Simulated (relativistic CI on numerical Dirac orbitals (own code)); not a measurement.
Th³⁺: q coefficients and field-shift factors

These numbers are calculated, not measured: Dirac-Coulomb-Breit CI, KLI orbitals optimised for each configuration, valence Slater integrals scaled by 0.85, P86 correlation energy added to each configuration, derivatives by finite differences, QED left out (own radial code, finite nucleus).

Configuration list (outside the closed core [Xe] 4f14 5d10 6s2): 5f6p⁶, 6p⁶6d, 6p⁶7s, 6p⁶7p, 6p⁶7d, 5f6p⁵6d, 6p⁶6f, 6p⁵6d². Levels of other configurations are missing.

With x = (α/α₀)² − 1 an excitation energy changes as ω = ω₀ + qx; K = 2q/ω₀ is the relative enhancement. Terms are leading LS components, so labels can repeat. The field-shift factor is F = δν/δ⟨r²⟩ for the transition from the lowest level.

Lowest level 5f6p⁶ ²F°5/2.

| Level | ω₀ (cm⁻¹) | q (cm⁻¹) | F (GHz/fm²) |
| --- | --- | --- | --- |
| 5f6p⁶ ²F°7/2 | 3994.1 | 2015 | 1.96 |
| 6p⁶6d ²D3/2 | 4635.9 | -36750 | 31.7 |
| 6p⁶6d ²D5/2 | 9014.3 | -34070 | 34.5 |
| 6p⁶7s ²S1/2 | 22028.8 | -76590 | 146 |
| 6p⁶7p ²P°1/2 | 58686.6 | -66890 | 58.5 |
| 6p⁶7p ²P°3/2 | 70618.2 | -50370 | 51.1 |
| 6p⁶7d ²D3/2 | 115828.0 | -48610 | 50.2 |
| 6p⁶7d ²D5/2 | 117448.6 | -47080 | 50.4 |
| 6p⁶6f ²F°5/2 | 124578.2 | -46260 | 50.8 |
| 6p⁶6f ²F°7/2 | 125080.3 | -45780 | 50.8 |
| 5f6p⁵6d ⁴G5/2 | 140384.4 | -764.5 | 22.1 |
| 5f6p⁵6d ⁴G7/2 | 144921.8 | 1727 | 22.5 |
| 5f6p⁵6d ⁴D1/2 | 148765.2 | 1168 | 22 |

For a near-neutral ion this model can misplace configurations by up to about 10,000 cm⁻¹ (more where the count of f electrons changes) and terms by 10 to 25 % of their spread. Rates follow the energies as ν³ (E1, M1) or ν⁵ (E2), so they and the lifetimes can be off by large factors. The fine structure of a lone outer electron comes out too small, for d and f at times inverted, and misplaced configurations move strength between like terms.

(1) Which transition from the lowest level has the largest |K|?

Answers

(1) 6p⁶6d ²D3/2 at 4635.9 cm⁻¹, K = -15.9.
